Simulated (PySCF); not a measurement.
## Finite-field polarisability of Br- (bromine, charge -1)

[Kr], closed-shell 1S. Computed with PySCF 2.14 in aug-cc-pVDZ-PP with ECP10MDF, with a scalar-relativistic core potential. Frozen: 3s2 3p6 3d10. Energy changes in a uniform field (μhartree):

```tsv
axis	F (au)	HF	MP2	CCSD	CCSD(T)
x	0.0025	-98.394	-103.824	-104.770	-105.956
x	0.005	-393.722	-415.465	-419.260	-424.010
```

Task: Derive α along x at CCSD(T) from the two fields.

Result: With ΔE = −αF²/2 − γF⁴/24, α = −(16 ΔE(F) − ΔE(2F))/(6F²) = 33.90 bohr³.

Task: And the mean polarisability at each level?

Result: HF 31.48, MP2 33.22, CCSD 33.52, CCSD(T) 33.90 bohr³.

The polarisability of an anion needs two sets of diffuse s and p functions; this basis lacks them, so these values show the method and not the converged property.

A double-zeta set is small for polarisabilities.
